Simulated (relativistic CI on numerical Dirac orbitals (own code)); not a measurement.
## Electric-dipole transitions in Lv¹²⁺

Method of calculation: Dirac-Coulomb-Breit CI, KLI orbitals optimised for each configuration, a model potential for QED, unscaled Slater integrals (own radial code, finite nucleus).

Configurations in the expansion (outside the closed core [Xe] 4f14 5d10): 5f14 6s2 6p6 6d4, 5f14 6s2 6p6 6d3 7s, 5f14 6s2 6p6 6d3 6f, 5f14 6s2 6p5 6d5, 5f14 6s2 6p6 6d3 7p, 5f14 6s2 6p6 6d2 7s 7p, 5f14 6s2 6p6 6d2 6f 7s, 5f14 6s2 6p6 6d3 6g, 5f14 6s2 6p6 6d3 5g, 5f14 6s2 6p6 6d3 7d, 5f14 6s2 6p6 6d3 8s, 5f14 6s2 6p6 6d2 5g 7p, 5f14 6s 6p6 6d5, 5f14 6s2 6p6 6d2 5g 6f, 5f14 6s2 6p5 6d4 7s, 5f14 6s2 6p6 6d3 8p, 5f14 6s2 6p6 6d3 7f, 5f13 6s2 6p6 6d5, 5f14 6s2 6p6 6d2 6g 7p, 5f14 6s2 6p6 6d3 9s, 5f14 6s2 6p5 6d4 8s, 5f14 6s2 6p6 6d2 7s2, 5f14 6s2 6p6 6d 6f 7s2, 5f14 6s2 6p6 6d 7s2 7p, 5f14 6s2 6p6 6d 6g 7s2, 5f14 6s2 6p6 6d 5g 7s2, 5f14 6s2 6p6 6d2 6f2, 5f14 6s2 6p6 6d 6f2 7s, 5f14 6s2 6p6 6d 6f3, 5f14 6s2 6p6 6d 6f2 7p, 5f14 6s2 6p6 6d 6f2 6g, 5f14 6s2 6p6 6d 5g 6f2, 5f14 6s2 6p6 6d2 5g 7s, 5f14 6s2 6p6 6d 5g 6f 7s, 5f14 6s2 6p6 6d 5g 7s 7p, 5f14 6s2 6p6 6d 5g 6g 7s, 5f14 6s2 6p6 6d 5g2 7s, 5f14 6s2 6p6 6d2 7p2, 5f14 6s2 6p6 6d 7s 7p2, 5f14 6s2 6p6 6d 6f 7p2, 5f14 6s2 6p6 6d 7p3, 5f14 6s2 6p6 6d 6g 7p2, 5f14 6s2 6p6 6d 5g 7p2. Double excitations out of closed p, d and f shells are left out; levels of such configurations are missing from the list, as are those of other unlisted configurations, and high levels can miss mixing partners. These lack a partner that the ground configuration has and come out too high: 5f14 6s2 6p6 6d3 7d, 5f14 6s2 6p6 6d3 8s, 5f14 6s2 6p5 6d4 7s, 5f14 6s2 6p6 6d3 8p, 5f14 6s2 6p6 6d3 7f.

```
λ vac (nm)                          Lower                            Upper   A (s⁻¹)        gf  Branching (%)
    15.124      5f14 6s2 6p6 6d4 3P_0 [1]     5f14 6s2 6p5 6d5 3D°_1 [288]  5.75e+11  5.91e+00           97.8
    15.749      5f14 6s2 6p6 6d4 3F_4 [4]  5f14 6s2 6p6 6d3 6f 3G°_5 [392]  1.92e+10  7.86e-01           43.2
    16.132      5f14 6s2 6p6 6d4 5D_1 [2]     5f14 6s2 6p5 6d5 5P°_2 [305]  4.18e+10  8.16e-01           49.9
    16.206      5f14 6s2 6p6 6d4 5D_1 [2]  5f14 6s2 6p6 6d3 6f 3D°_2 [295]  9.40e+10  1.85e+00           63.5
    16.233      5f14 6s2 6p6 6d4 5D_1 [2]     5f14 6s2 6p5 6d5 3D°_2 [293]  3.71e+10  7.33e-01           63.4
    16.281      5f14 6s2 6p6 6d4 5D_1 [2]  5f14 6s2 6p6 6d3 7p 3D°_2 [286]  3.53e+10  7.02e-01           39.2
    16.343      5f14 6s2 6p6 6d4 5D_2 [3]     5f14 6s2 6p5 6d5 3D°_3 [330]  1.04e+11  2.92e+00           31.1
    16.353      5f14 6s2 6p6 6d4 3F_4 [4]     5f14 6s2 6p5 6d5 3D°_3 [330]  1.44e+11  4.05e+00           43.1
    16.479      5f14 6s2 6p6 6d4 3F_3 [5]     5f14 6s2 6p5 6d5 3D°_3 [330]  7.72e+10  2.20e+00           23.0
    17.018      5f14 6s2 6p6 6d4 5D_2 [7]  5f14 6s2 6p6 6d3 6f 3D°_3 [379]  1.15e+11  3.48e+00           50.7
    17.151      5f14 6s2 6p6 6d4 5D_3 [9]  5f14 6s2 6p6 6d3 6f 3D°_3 [379]  3.27e+10  1.01e+00           14.4
    19.157      5f14 6s2 6p6 6d4 3H_4 [8]  5f14 6s2 6p6 6d3 6f 3G°_5 [218]  2.49e+10  1.51e+00           71.8
    19.345      5f14 6s2 6p6 6d4 5D_1 [2]  5f14 6s2 6p6 6d3 6f 3P°_2 [126]  2.03e+10  5.71e-01           73.3
    19.350     5f14 6s2 6p6 6d4 3H_6 [12]  5f14 6s2 6p6 6d3 6f 3L°_7 [234]  3.12e+10  2.63e+00          100.0
    19.830      5f14 6s2 6p6 6d4 3F_4 [4]  5f14 6s2 6p6 6d3 6f 3H°_5 [128]  2.11e+10  1.37e+00           98.6
    20.756     5f14 6s2 6p6 6d4 1I_6 [24]  5f14 6s2 6p6 6d3 7p 3G°_5 [285]  2.61e+10  1.85e+00           36.1
    20.801     5f14 6s2 6p6 6d4 3H_5 [10]  5f14 6s2 6p6 6d3 7p 3G°_4 [158]  3.85e+10  2.25e+00           48.9
    20.810     5f14 6s2 6p6 6d4 1I_6 [24]  5f14 6s2 6p6 6d3 7p 3H°_6 [283]  3.25e+10  2.74e+00           52.2
    20.868      5f14 6s2 6p6 6d4 3H_4 [8]  5f14 6s2 6p6 6d3 7p 5F°_3 [143]  2.03e+10  9.27e-01           27.8
    20.939     5f14 6s2 6p6 6d4 3H_6 [12]  5f14 6s2 6p6 6d3 7p 3G°_5 [166]  5.12e+10  3.70e+00           58.8
    20.966     5f14 6s2 6p6 6d4 3H_6 [12]  5f14 6s2 6p6 6d3 7p 3H°_6 [164]  1.50e+10  1.28e+00           33.8
    21.062      5f14 6s2 6p6 6d4 3F_4 [4]  5f14 6s2 6p6 6d3 7p 3G°_3 [112]  4.36e+10  2.03e+00           55.4
    21.092      5f14 6s2 6p6 6d4 3F_3 [5]  5f14 6s2 6p6 6d3 7p 3D°_2 [115]  3.14e+10  1.05e+00           43.7
    21.154     5f14 6s2 6p6 6d4 3G_4 [15]  5f14 6s2 6p6 6d3 7p 1G°_4 [165]  2.43e+10  1.47e+00           39.8
    25.924      5f14 6s2 6p6 6d4 3F_3 [5]   5f14 6s2 6p6 6d3 7p 3D°_3 [86]  1.20e+10  8.46e-01           45.8
    26.117      5f14 6s2 6p6 6d4 3F_3 [5]   5f14 6s2 6p6 6d3 7p 3P°_2 [85]  1.39e+10  7.09e-01           49.0
    26.385     5f14 6s2 6p6 6d4 3H_5 [10]   5f14 6s2 6p6 6d3 7p 3G°_5 [99]  1.00e+10  1.15e+00           25.6
    26.471      5f14 6s2 6p6 6d4 5D_1 [2]   5f14 6s2 6p6 6d3 7p 3D°_2 [79]  1.19e+10  6.27e-01           42.3
    26.700      5f14 6s2 6p6 6d4 3H_4 [8]   5f14 6s2 6p6 6d3 7p 5D°_4 [94]  1.86e+10  1.79e+00           54.0
    26.734     5f14 6s2 6p6 6d4 3H_6 [12]   5f14 6s2 6p6 6d3 7p 3G°_5 [99]  1.65e+10  1.95e+00           42.3
    26.975      5f14 6s2 6p6 6d4 3F_4 [4]   5f14 6s2 6p6 6d3 7p 3F°_4 [83]  2.56e+10  2.51e+00           74.0
    26.991      5f14 6s2 6p6 6d4 5D_2 [3]   5f14 6s2 6p6 6d3 7p 5P°_1 [82]  2.12e+10  6.94e-01           58.5
    27.022     5f14 6s2 6p6 6d4 3H_6 [12]   5f14 6s2 6p6 6d3 7p 3I°_6 [96]  1.38e+10  1.97e+00           69.1
    27.067      5f14 6s2 6p6 6d4 3P_0 [1]   5f14 6s2 6p6 6d3 7p 3D°_1 [64]  2.21e+10  7.27e-01           86.0
    27.184      5f14 6s2 6p6 6d4 5D_2 [7]   5f14 6s2 6p6 6d3 7p 5F°_3 [88]  1.29e+10  1.00e+00           50.0
    27.233      5f14 6s2 6p6 6d4 5D_2 [3]   5f14 6s2 6p6 6d3 7p 3F°_3 [81]  1.23e+10  9.54e-01           39.7
    27.260      5f14 6s2 6p6 6d4 3F_4 [4]   5f14 6s2 6p6 6d3 7p 3F°_3 [81]  1.15e+10  8.94e-01           37.1
    27.297     5f14 6s2 6p6 6d4 1I_6 [24]  5f14 6s2 6p6 6d3 7p 3G°_5 [119]  1.83e+10  2.25e+00           55.1
    27.796      5f14 6s2 6p6 6d4 3F_4 [4]   5f14 6s2 6p6 6d3 7p 3I°_5 [77]  4.87e+09  6.20e-01           62.2
    32.103  5f14 6s2 6p6 6d3 7s 3H_6 [54]  5f14 6s2 6p6 6d3 7p 3I°_7 [299]  2.17e+10  5.02e+00           93.9
    32.131  5f14 6s2 6p6 6d3 7s 5F_3 [36]  5f14 6s2 6p6 6d3 7p 5G°_4 [138]  2.57e+10  3.59e+00           46.7
    32.219  5f14 6s2 6p6 6d3 7s 5F_5 [50]  5f14 6s2 6p6 6d3 7p 5G°_6 [251]  2.73e+10  5.53e+00           79.5
    32.286  5f14 6s2 6p6 6d3 7s 5F_4 [49]  5f14 6s2 6p6 6d3 7p 5G°_5 [240]  2.49e+10  4.28e+00           59.1
    32.431  5f14 6s2 6p6 6d3 7s 3G_5 [41]  5f14 6s2 6p6 6d3 7p 3H°_6 [164]  2.75e+10  5.64e+00           62.0
    32.772  5f14 6s2 6p6 6d3 7s 5F_2 [33]  5f14 6s2 6p6 6d3 7p 3G°_3 [112]  2.49e+10  2.80e+00           31.6
```

Terms are leading LS components. Brackets give the number of a level in order of energy, since labels repeat. The list gives strong lines, with weight on those to low levels, without lines whose two gauges differ by over a factor of 2.5, among the lowest 400 of 12909 levels, so that lines to higher ones, which can be the strongest, are missing. Levels whose partners in the same complex of configurations lie outside the list can be far off, and so can their lines. Rates are taken at the computed energies, electric ones in the length gauge.

At this charge energies of transitions that change n are usually good to better than 1 %, and those within a shell (Δn = 0) to a few per cent. Terms inside the open d or f shell come out 10 to 20 % too wide with unscaled integrals. Levels and lines within the n = 5 or 6 shells can be off by up to 10 % or somewhat more, and those that change n by about 2 %, since core polarisation is missing.

LS names give the leading component of a level, which can be under half, so a name can repeat, a term be missing and a line seem to break the LS rules.

The run behind this took 22 s on one thread of Arm Neoverse V1. The host was shared with other jobs, which can slow a run.
